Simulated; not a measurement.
`F[SiH](F)[SiH](Cl)Cl` + H₂S → `S[SiH](Cl)Cl` + `F[SiH2]F` at 600 K and 1 bar (cleavage of the Si–Si bond).

Isolated molecules relaxed with PBE0-D4/def2-TZVP; ΔE leaves out vibrations. CBS: MP2 limit from def2 TZ/QZ plus the TZ coupled-cluster correction, frozen cores. This one scheme is used for every species. Each species was taken in one conformer, which may not be the lowest.

```csv
species,CCSD(T)/CBS energy (Eh),H − E (kJ/mol),S (J/(mol·K))
`F[SiH](F)[SiH](Cl)Cl`,-1698.73569,138.8,494.7
H₂S,-398.97279,60.8,230.9
`S[SiH](Cl)Cl`,-1607.74509,106.3,405.4
`F[SiH2]F`,-489.99391,92.8,309.1
```

H − E and S are ideal-gas, rigid-rotor, harmonic terms from PBE0-D4/def2-TZVP, for one conformer and one mirror image of each species. 1 Eh = 2625.50 kJ/mol, R = 8.31446 J/(mol·K).

Task: By hand: ΔE, ΔH, ΔS and ΔG.

Result: ΔE = (-1607.74509) + (-489.99391) − (-1698.73569) − (-398.97279) = -0.03052 Eh = -80.1 kJ/mol. Δ(H − E) = 106.3 + 92.8 − 138.8 − 60.8 = -0.5, so ΔH = -80.6 kJ/mol. ΔS = 405.4 + 309.1 − 494.7 − 230.9 = -11.1 J/(mol·K). ΔG = -80.6 − 600 × (-11.1)/1000 = -73.9 kJ/mol.

Task: By hand: the equilibrium constant, and the temperature at which ΔG would vanish if ΔH and ΔS stayed fixed.

Result: log₁₀ K = −ΔG/(RT ln 10) = 6.4. ΔG = 0 at ΔH/ΔS = 7261 K, far beyond where these terms or the molecules hold.

The number of gas molecules stays the same, so ΔS is small and ΔH decides. A doubt of 5 kJ/mol in ΔE shifts log₁₀ K by 0.4 here. Other conformers and mirror images would add mixing entropy, several J/(mol·K) or more a flexible species. Modes under 60 cm⁻¹, often nearly free rotors, make the harmonic entropy too high. These are equilibria of isolated gas molecules and say nothing of rates. Largest T1 diagnostic: 0.012 (customary marks: 0.02 for closed shells, 0.045 for open ones).

Wall-clock times of runs on species here (3 to 8 atoms): PBE0-D4/def2-TZVP relaxation (4 runs), 0.6 to 20 s each; PBE0-D4/def2-TZVP vibrational analysis (4 runs), 2.9 s to 1.7 min each. They ran on 2 to 4 threads of Arm Neoverse V2 or Intel Xeon Platinum 8488C (where recorded). Some hosts were shared with other jobs. The program was a development build.
